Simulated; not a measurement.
The numbers below are computed, except where a source is named.
All-electron atom: I in [Kr] 4d10 5s2 5p5. Code: a radial shooting solver on a logarithmic mesh with Libxc functionals. Model: non-relativistic Kohn-Sham, SCAN, spin-polarised, spherical densities, point nucleus; open shells are filled with parallel spins first (spin-orbit coupling, left out, can overturn this in heavy ions); meta-GGA in the generalised Kohn-Sham scheme; relativity is left out, which matters for an element this heavy.

Local quantities along the radius. ELF = 1/(1 + alpha^2) is the electron localisation function; alpha = (tau - tau_W)/tau_unif compares the Pauli kinetic energy density with that of the uniform gas (summed over spins).

r (bohr),ELF,alpha
0.001456,1.000,0.02124
0.001681,1.000,0.02193
0.001941,0.999,0.02276
0.002242,0.999,0.02376
0.002589,0.999,0.02497
0.00299,0.999,0.02644
0.003453,0.999,0.02825
0.003988,0.999,0.03050
0.004606,0.999,0.03333
0.005319,0.999,0.03693
0.006143,0.998,0.04157
0.007095,0.998,0.04768
0.008194,0.997,0.05585
0.009463,0.996,0.06704
0.01093,0.993,0.08272
0.01262,0.989,0.1053
0.01458,0.981,0.1387
0.01683,0.965,0.1895
0.01944,0.933,0.2683
0.02245,0.867,0.3921
0.02593,0.747,0.5827
0.02995,0.576,0.8575
0.03458,0.417,1.183
0.03994,0.328,1.430
0.04613,0.324,1.444
0.05327,0.401,1.222
0.06152,0.534,0.9341
0.07105,0.663,0.7128
0.08205,0.734,0.6026
0.09552,0.734,0.6027
0.1103,0.652,0.7299
0.1274,0.494,1.012
0.1471,0.360,1.334
0.1699,0.342,1.387
0.1962,0.454,1.097
0.2266,0.628,0.7690
0.2617,0.739,0.5937
0.3023,0.758,0.5645
0.3491,0.657,0.7224
0.4032,0.382,1.272
0.4656,0.189,2.070
0.5377,0.263,1.675
0.621,0.556,0.8931
0.7172,0.752,0.5741
0.8283,0.776,0.5380
0.9566,0.697,0.6596
1.105,0.496,1.009
1.276,0.302,1.520
1.473,0.236,1.798
1.702,0.367,1.314
1.965,0.605,0.8085
2.27,0.777,0.5359
2.621,0.807,0.4892
3.027,0.763,0.5574
3.496,0.639,0.7513
4.037,0.438,1.133
4.663,0.222,1.872
5.385,0.075,3.518
6.219,0.018,7.316
7.182,0.003,17.22
8.295,0.000,46.93

On this mesh the ELF has minima near r = 0.046, 0.17, 0.47, 1.5 bohr, which separate the shells, and maxima near 0.082 (0.73), 0.30 (0.76), 0.83 (0.78), 2.6 (0.81).

Self-consistent cycle (total energy in hartree, residual of the potential): 1: -6920.505525, 5e+00; 2: -6920.896991, 3e+00; 3: -6921.062719, 4e-01; 4: -6921.064052, 8e-02; 5: -6921.063824, 2e-02; 6: -6921.063771, 1e-02; 7: -6921.063770, 7e-03; 8: -6921.063771, 2e-03; 9: -6921.063773, 2e-03; 10: -6921.063773, 2e-03; 11: -6921.063772, 9e-04; 12: -6921.063772, 4e-04; 13: -6921.063772, 1e-04; 14: -6921.063772, 6e-05; 15: -6921.063772, 2e-05; 16: -6921.063772, 1e-05; 17: -6921.063772, 7e-06; 18: -6921.063772, 4e-06.

Timing: the run behind this took 0.24 s on one thread of Arm Neoverse V2. The host was shared with other jobs, which can slow a run.
